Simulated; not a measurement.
Results of a calculation; reference values are marked as such.
Valence configurations of Fr (all share [Rn]). Level of theory: Dirac Kohn-Sham, PBE, spin-unpolarised, spherical densities, finite nucleus; open shells are shared between the two j in proportion to 2j + 1; Fermi nuclear charge, rms radius 5.6951 fm (a radial shooting solver on a logarithmic mesh with Libxc functionals). Order these by energy: 6d1; 7s1; 7s0.5 7p0.5; 7p1; 5f0.5 7s0.5.

Answer. From the lowest, in eV above it: 7s1 0.000; 7s0.5 7p0.5 0.782; 5f0.5 7s0.5 1.341; 7p1 1.584; 6d1 1.921. NIST lists [Rn] 7s1 as the ground configuration; this level of theory agrees among the configurations tried. The energies are those of spherical spin-averaged densities, not of single terms.

Time and hardware: 5 timed runs behind this took 0.24 to 0.58 s of wall time each (median 0.26 s), on one thread (processor not recorded).
